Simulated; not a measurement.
PBE against PBE0 for Ta(O)Cl2. Each level is taken at its own relaxed geometries (where no basis is named, def2-TZVP with def2 ECPs; DFT functionals carry a dispersion term only where D3 is named).

The structure compared is the lowest at PBE0 among those that both levels reach and that pass the checks made (modes over 15 cm⁻¹, clear bonding, no singlet with degenerate open orbitals and, where defined, T1 under 0.022 for singlets or 0.03 for open shells and <S²> within 0.1 of the pure value). Its geometry at PBE0:

```xyz
4

Ta    -0.0301    -0.0256    -0.0029
O     -1.2959    -1.1451    -0.2135
Cl    -0.4884     2.0636    -0.8374
Cl     1.8144    -0.8930     1.0538
```
Charge 0, spin multiplicity 2.

```
quantity                                                PBE  r2SCAN  B3LYP (VWN5)   PBE0  PBE − PBE0
----------------------------------------------------  -----  ------  ------------  -----  ----------
mean Cl–Ta bond of the doublet (Å)                    2.305   2.301         2.314  2.296      +0.009
mean O–Ta bond of the doublet (Å)                     1.722   1.713         1.715  1.703      +0.019
highest mode of the doublet (cm⁻¹)                      976    1006          1003   1027         -51
harmonic zero-point energy of the doublet (kcal/mol)   2.99    3.08          3.06   3.12       -0.13
```

Open shells are unrestricted. Only some starts were tried; other isomers or loose complexes may lie lower. Multiplicity 4 is left out (unconverged or unlike at the two levels, or too high above the lowest end found). Modes are matched by rank, not by symmetry. The multiplicity alone is fixed; the levels may sit in different spatial states. 

PBE0 is itself an approximate functional, so these are differences between two approximations. Differences are taken before rounding.
Like structures have the same bonds, angles within 12° and torsions within 30°; open shells and d-metal species must also agree within 0.045 Å and 12 % in the top mode, and such a diatomic may not be both longer by over 0.015 Å and stiffer by over 3 % at one level, to screen out the grossest mismatches of electronic state.
Spin–orbit coupling is left out, which matters for heavy atoms.
Bonds are judged by distance (1.2 times the sum of covalent radii, 1.32 for bridging hydrogen, 1.5 where pieces are held stiffly; atoms across a flat four-ring of two O, N, S or halogen bridges, and doubly bridged s-block atoms, are not joined).
